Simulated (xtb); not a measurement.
Here is a job for xtb.
```
$ xtb mol.xyz --gfn 2 --chrg -1 --uhf 0 --json

# file mol.xyz
14

C      2.41299101     0.07473078     0.29102240
C      0.92869919     0.00577774     0.10081863
C      0.25779979    -1.17268202    -0.09098957
C     -1.08620540    -1.30686738    -0.25613073
C     -1.85765373    -0.14513915    -0.22702782
C     -1.23616296     1.07514549    -0.03506093
C      0.13561123     1.15624710     0.12713801
H      2.66986056    -0.20663512     1.31262620
H      2.91548459    -0.61637600    -0.38223585
H      2.78120235     1.08158162     0.10908715
H     -1.55154440    -2.26988216    -0.40523349
H     -2.92868068    -0.20769459    -0.35490791
H     -1.82814787     1.97928484    -0.01252415
H      0.61135048     2.11644615     0.27456814
```

### Question
What HOMO-LUMO gap does GFN2-xTB (xtb) give?

### Answer
1.21 eV

### Question
Predict the total energy from GFN2-xTB.

### Answer
-18.6224 Eh

### Question
Estimate the partial charges in atom order that GFN2-xTB returns for this input.

### Answer
C1 -0.08, C2 -0.01, C3 -0.34, C4 -0.04, C5 -0.06, C6 -0.06, C7 -0.07, H8 -0.01, H9 0.00, H10 -0.02, H11 -0.08, H12 -0.08, H13 -0.07, H14 -0.08
